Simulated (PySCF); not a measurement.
This PySCF input asks for the NMR shieldings of SMILES [GeH2]([CH](C)C)[SiH2]Cl, C₃H₁₁ClGeSi; the geometry comes from GFN2-xTB.

```python
import basis_set_exchange as bse
import numpy as np
from pyscf import gto, dft
from pyscf.prop import nmr

atoms = """
C    -1.385621   -1.236132    0.215011
C    -1.028225    0.031117   -0.550625
C    -1.297442    1.269550    0.294597
Ge    0.889787   -0.019766   -1.129025
Si    2.444464   -0.163167    0.618658
Cl    2.470158    1.593727    1.604810
H    -2.434724   -1.227647    0.509382
H    -0.781365   -1.319163    1.118164
H    -1.209665   -2.118582   -0.399181
H    -1.652988    0.081358   -1.448241
H    -2.345038    1.315994    0.591116
H    -0.689552    1.256250    1.198666
H    -1.060094    2.174174   -0.263989
H     1.126350    1.175625   -2.025302
H     1.044101   -1.180670   -2.087988
H     2.098311   -1.199438    1.592161
H     3.804547   -0.421200    0.151875
"""
names = dict.fromkeys(["C", "Ge", "Si", "Cl", "H"], "pcSseg-1")
basis = {el: gto.basis.parse(bse.get_basis(n, elements=[el], fmt="nwchem")) for el, n in names.items()}
mol = gto.M(atom=atoms, basis=basis, charge=0, verbose=0)
mf = dft.RKS(mol, xc="PBE0")
mf.grids.level = 2
mf.grids.alignment = dft.numint.BLKSIZE   # the property module wants whole blocks of grid points
mf.conv_tol = 1e-9
mf.kernel()

calc = nmr.RKS(mf)   # GIAO
C = mf.mo_coeff
Co = C[:, mf.mo_occ > 0]
resp = mf.gen_response(singlet=True, hermi=2)
def vind(x):   # induced exchange potential for any number of trial vectors
    d = np.einsum("pi,xij,qj->xpq", C, 2 * x.reshape(-1, C.shape[1], Co.shape[1]), Co, optimize=True)
    return np.einsum("xpq,pi,qj->xij", resp(d - d.transpose(0, 2, 1)), C, Co, optimize=True).ravel()
mo1, _ = nmr.rhf.solve_mo1(calc, with_cphf=vind)
sigma = calc.kernel(mo1)
for i, s in enumerate(sigma):   # ppm
    print("%2d %-2s %9.2f" % (i, mol.atom_pure_symbol(i), np.trace(s) / 3))
```

Q: What does it print?

A: 
```
 0 C     162.94
 1 C     163.01
 2 C     162.09
 3 Ge   1565.48
 4 Si    380.94
 5 Cl   1047.26
 6 H      30.32
 7 H      30.51
 8 H      30.24
 9 H      30.04
10 H      30.39
11 H      30.40
12 H      30.07
13 H      27.86
14 H      28.12
15 H      26.16
16 H      26.36
```

These numbers come from an equivalent density-fitted implementation of the same equations, which agrees with the script to about 0.01 ppm for H and up to a few tenths of a ppm for heavy atoms, so last digits may differ.

Relativistic effects, spin–orbit coupling among them, are left out; they matter for Ge and for the light atoms bonded to it.

Size and cost of the density-fitted run: 195 basis functions, 33 s wall time on 1 thread of an Arm Neoverse V1, shared host; peak memory 0.82 GiB.
